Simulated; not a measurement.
Correlation energies from several functionals, in hartree. Species: Cu [Ar] 3d10 4s1; Ra81+ [He] 2s2 2p3; Mo+ [Kr] 4d5; Ne3+ [He] 2s2 2p3. Method: non-relativistic Kohn-Sham, exchange-only PBE, spin-polarised, spherical densities, point nucleus; computed with a radial shooting solver on a logarithmic mesh with Libxc functionals. Every spin shell is full or empty, so the densities are truly spherical. Functionals are evaluated on that one density, not self-consistently.

functional,Cu,Ra81+,Mo+,Ne3+
PW92,-2.5410,-0.95403,-3.7951,-0.50989
VWN5,-2.5531,-0.95595,-3.8127,-0.51283
PZ,-2.5361,-0.93748,-3.7879,-0.50097
Wigner,-1.5123,-0.30193,-2.0728,-0.28104
Chachiyo,-2.5009,-0.92910,-3.7392,-0.49320
PBE,-1.3385,-0.23070,-2.0702,-0.19862
P86,-1.5222,-0.67322,-2.3465,-0.22182
AM05,-2.3377,-0.85607,-3.5243,-0.45597
OP (B88),-1.3162,-0.30191,-1.9286,-0.22945
TPSS,-1.3412,-0.23689,-2.0692,-0.20413
SCAN,-1.3628,-0.24327,-2.0698,-0.20103
r2SCAN,-1.3702,-0.24591,-2.0847,-0.20248
B95,-1.5963,-0.44965,-2.4967,-0.23373
Tao-Mo,-1.2749,-0.20498,-1.9886,-0.17212

Cost: 4 timed runs behind this needed 0.06 to 0.18 s of wall time each, on one thread (processor not recorded).
